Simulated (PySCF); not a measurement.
BrCs, charge +1, doublet, at a GFN2-xTB geometry (such geometries of metal compounds can be far from the true shape) (a state made from the parent by changing its charge; the spin is typed, not shown lowest) (core potentials on Cs); PySCF with CAMB3LYP/def2-SVP, TDA.

A correct input:

Here is a job for PySCF.
```python
from pyscf import gto, scf, dft, tdscf

mol = gto.Mole()
mol.atom = '''
    Cs   -0.000000   -0.000000   -1.375505
    Br    0.000000    0.000000    2.161508
'''
mol.basis = 'def2-svp'
mol.ecp = {'Cs': 'def2-svp'}
mol.charge = 1
mol.spin = 1
mol.verbose = 4
mol.build()

mf = dft.UKS(mol)
mf.xc = 'camb3lyp'
mf.kernel()
td = mf.TDA()
td.nstates = 5
td.kernel()
td.analyze(verbose=3)
```

It converges to -2593.89732 Eh.

Edit:
```diff
 td = mf.TDA()
-td.nstates = 5
+td.nstate = 5
 td.kernel()
```

Question: What happens when this is run?

Answer: td.nstate is no attribute, so the default of three states ran. The run ends without an error and gives excitation energies of 0.15, 7.43, 7.80 eV, where the correct input gives 0.15, 7.43, 7.58, 7.80, 7.98 eV. The three are not the lowest three: with fewer states requested, the iterative solver missed the root at 7.58 eV.

Edit:
```diff
 td.nstates = 5
+td.max_cycle = 1
 td.kernel()
```

Question: What does the program do after this edit?

Answer: td.max_cycle is too small. The run doesn't converge: `TD-SCF states [0, 1, 2, 3] not converged.`.

Edit:
```diff
 mf.xc = 'camb3lyp'
+mf.max_cycle = 2
 mf.kernel()
```

Question: What does the program do after this edit?

Answer: The response ran on an unconverged SCF. The run doesn't converge: `WARN: Ground state SCF is not converged`.

Edit:
```diff
 td.nstates = 5
+td.analyze()
 td.kernel()
```

Question: What does the program do after this edit?

Answer: td.analyze() was called ahead of td.kernel(). The run stops with an error: `TypeError: unsupported operand type(s) for *: 'NoneType' and 'float'`.
